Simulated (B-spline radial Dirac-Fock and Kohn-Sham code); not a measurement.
Method: Dirac-Fock energy differences between relaxed states, corrected for Breit and QED terms. Computed with a radial finite-basis atomic code. Correlation and solid-state effects are left out.

Q: An atom or ion in its tabulated ground configuration has these computed binding energies (the last is its least bound level). Which is it?

```tsv
level	binding energy (eV)
L3	3969.8
M1	927.3
M2	799.6
M3	757.0
N2	141.4
N5	62.15
O1	39.25
```

A: Sn³⁺: Z = 50 with 47 electrons, [Kr] 4d10 5s1.

Q: Identify the element and charge state from the binding energies below (tabulated ground configuration; the least bound level is included).

```csv
level,binding energy (eV)
1s,8790.2
2s,1815.7
2p,1722.5
```

A: Co²⁰⁺: Z = 27 with 7 electrons, [He] 2s2 2p3. The hydrogen-like estimate √(E/Ry) = 25.4 for the K level lies 1.6 below Z; the outermost level, at 1722.5 eV, points to the charge.

Q: An atom or ion in its tabulated ground configuration has these computed binding energies (the last is its least bound level). Which is it?

```
level  binding energy (eV)
    K             126064.6
   L2              26463.9
   L3              22228.0
   M2               9503.4
   M3               8464.4
   M4               7926.7
   N1               4894.3
```

A: Pu⁶⁵⁺: Z = 94 with 29 electrons, [Ar] 3d10 4s1. The hydrogen-like estimate √(E/Ry) = 96.3 for the K level lies 2.3 above Z (screening lowers it, relativity raises it); the outermost level, at 4894.3 eV, points to the charge.
